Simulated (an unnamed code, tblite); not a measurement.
Species of one formula, Rh2C8O8 (singlet), each relaxed with PBE-D4/def2-SVP in the unnamed code.

In the def2 sets Rh takes a core potential; there is no spin–orbit coupling. The xTB rows come from tblite. Single mean-field runs in def2-TZVP are fitted with def2-universal-jkfit.

Run but left out: HF/STO-3G (A: restricted singlet, unstable in another Hartree–Fock run and untested here); HF/def2-SVP, HF/def2-TZVP, MP2/def2-SVP, MP2/def2-TZVP, CCSD/def2-SVP, CCSD(T)/def2-SVP (A: restricted singlet, unstable towards broken spin symmetry).

A: The restricted singlet is unstable towards broken spin symmetry in Hartree–Fock (as tested in another run); at PBE-D4/def2-SVP, PBE-D4/def2-TZVP, BLYP-D4/def2-TZVP, r2SCAN-D4/def2-TZVP and others this wasn't settled.

Other spin states weren't relaxed.

A: Rh2(CO)8 bridged (Rh2C8O8)

B: Rh2(CO)8 unbridged (Rh2C8O8)

Question: Estimate their order by electronic energy at PBE0-D4/def2-TZVP, counted from the lowest.

Answer: A (0.0) < B (1.1), in kcal/mol.

Question: Do the other levels pick the same lowest one?

Answer: Not GFN1-xTB, GFN2-xTB. Energies above each level's lowest (kcal/mol):

```
              level    A    B
           GFN1-xTB  3.5  0.0
           GFN2-xTB  1.2  0.0
    PBE-D4/def2-SVP  0.0  4.2
   PBE-D4/def2-TZVP  0.0  2.1
  BLYP-D4/def2-TZVP  0.0  0.1
r2SCAN-D4/def2-TZVP  0.0  2.8
   PBE0-D4/def2-SVP  0.0  3.4
  PBE0-D4/def2-TZVP  0.0  1.1
```
Point groups (tolerance 0.1 Å): A C2v, B D2d. From def2-SVP to def2-TZVP the PBE0 values move by up to 2.3 kcal/mol, so results in the small set are rough.

Timing (inputs of 18 atoms), on AMD EPYC 7R13: PBE0-D4/def2-TZVP single point in the unnamed code (2 runs), 19 to 25 s each on one NVIDIA H100 GPU, with 2 threads. The hosts and some GPUs were shared with other jobs. The unnamed code was a development build.
